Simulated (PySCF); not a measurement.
# MP2, SCS-MP2 and SOS-MP2 from spin components

System: C2H7Al (SMILES [CH3][AlH][CH3]), singlet, geometry from GFN2-xTB (such geometries of metal compounds can be far from the true shape). Level: MP2/STO-3G (PySCF). Sums are taken with unrounded values, so a last digit can differ.

Here is a job for PySCF.
```python
from pyscf import gto, scf, mp

mol = gto.M(
    atom='''
Al    0.352983   -0.096791   -0.294381
C    -0.546751   -1.672244    0.522869
H    -0.141016   -2.606774    0.115300
H    -1.628190   -1.696342    0.343778
H    -0.421767   -1.728064    1.610663
C    -0.045405    1.834618   -0.029023
H     0.680490    2.458845   -0.565210
H    -0.009277    2.145350    1.021836
H    -1.036603    2.127962   -0.394411
H     1.520515   -0.416939   -1.268079
''',
    basis='sto-3g',
    charge=0,
    spin=0,
    verbose=4,
)

mf = scf.RHF(mol)
mf.kernel()

pt = mp.MP2(mf)
pt.kernel()
print('E(MP2) = %.10f' % pt.e_tot)
```

It gave an SCF energy of -317.921163 Eh, a same-spin correlation energy of -0.014702 Eh and an opposite-spin one of -0.129686 Eh.

Task: Work out the MP2, SCS-MP2 (6/5 and 1/3) and SOS-MP2 (1.3 and 0) correlation and total energies.

Result: MP2: -0.129686 + (-0.014702) = -0.144387 Eh, total -318.065550 Eh, as the program printed. SCS-MP2: 1.2 × (-0.129686) + (-0.014702)/3 = -0.160523 Eh, total -318.081686 Eh. SOS-MP2: 1.3 × (-0.129686) = -0.168591 Eh, total -318.089754 Eh. Opposite spins carry 90 % of the MP2 correlation; same-spin pairs are already kept apart by exchange.
